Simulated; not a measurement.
Reaction (formal exchange of groups at the Al–Si bond): `C[SiH](S)[AlH][OH]` + `OI` → `[OH][AlH][I]` + `C[SiH](O)S`

Program: an electronic-structure code. Geometries: PBE0-D4/def2-TZVP. ΔE: electronic, gas phase. CBS: MP2 limit from def2 TZ/QZ plus the TZ coupled-cluster correction, frozen cores. DFT in def2-TZVPP. Elements past krypton have def2 core potentials. For I outer-core shells are correlated without core-valence functions, which leaves a few kJ/mol of doubt a bond. Each species was taken in one conformer, which may not be the lowest. Close contacts that the SMILES don't draw, and that count in the energies: Al···S 2.63 Å in `C[SiH](S)[AlH][OH]`.

`C[SiH](S)[AlH][OH]`:

```xyz
12

C     0.786    1.716   -1.154
Si    0.092    0.780    0.311
S    -1.846   -0.223   -0.301
Al    0.125   -1.548    0.818
O    -0.213   -1.996    2.426
H     1.055    1.035   -1.963
H     0.067    2.447   -1.529
H     1.691    2.249   -0.849
H    -0.422    1.736    1.331
H    -1.355   -0.711   -1.454
H     0.497   -2.603   -0.308
H    -0.476   -2.881    2.671
```

`OI`:

Z-matrix (Å, degrees):
```
O
I 1 1.974
H 1 0.964 2 105.3
```

`[OH][AlH][I]`:

```xyz
5

O    -0.146   -1.328    0.063
Al    0.111    0.308    0.376
I    -0.059    1.941   -1.473
H    -0.358   -1.678   -0.802
H     0.452    0.757    1.837
```

`C[SiH](O)S`:

Cartesian coordinates in Å:
```
C -0.734 0.346 1.116
Si -0.133 -0.351 -0.491
O 1.018 -1.460 -0.097
S 0.620 1.145 -1.825
H -1.536 1.066 0.946
H -1.111 -0.455 1.757
H 0.078 0.851 1.645
H -1.230 -0.958 -1.291
H 1.528 -1.829 -0.820
H 1.500 1.645 -0.940
```

Question: Is it downhill or uphill in electronic energy at CCSD(T)/CBS, and by how much? (Estimate.)

Answer: the program gave: Downhill: ΔE = -421.1 kJ/mol.

Question: What do these levels give: r2SCAN-D4, ωB97M-V, r2SCAN, SCS-MP2/def2-TZVPP, CCSD(T)/def2-TZVPP, MP2/def2-QZVPP? (Estimate.)

Answer: Computed: r2SCAN-D4 -413.9, ωB97M-V -421.1, r2SCAN -414.7, SCS-MP2/def2-TZVPP -434.3, CCSD(T)/def2-TZVPP -420.9, MP2/def2-QZVPP -442.3 kJ/mol.

Largest T1 diagnostic among the species: 0.012.

In def2-TZVPP, CCSD(T) changes the Hartree–Fock value by +56.9 kJ/mol (the triples alone add +9.8 kJ/mol) and MP2 changes it by +34.7 kJ/mol. From PBE to PBE0 (25 % exact exchange), in def2-TZVPP and without D4, ΔE moves by −27.0 kJ/mol.

Wall-clock times of runs on species here (3 to 12 atoms): PBE0-D4/def2-TZVPP single point (4 runs), 0.45 to 4.2 s each; r2SCAN-D4/def2-TZVPP single point (4 runs), 1.1 to 7 s each; wB97M-V/def2-TZVPP single point (4 runs), 1.6 to 16 s each; PBE0-D4/def2-TZVP relaxation (4 runs), 2.6 to 50 s each; MP2/def2-QZVPP single point (3 runs), 6 to 30 s each; CCSD(T)/def2-TZVPP single point (4 runs), 1.9 s to 3.7 min each. They ran on 2 to 4 threads of various Arm Neoverse and Intel Xeon processors. The hosts were shared, and the program was a development build.
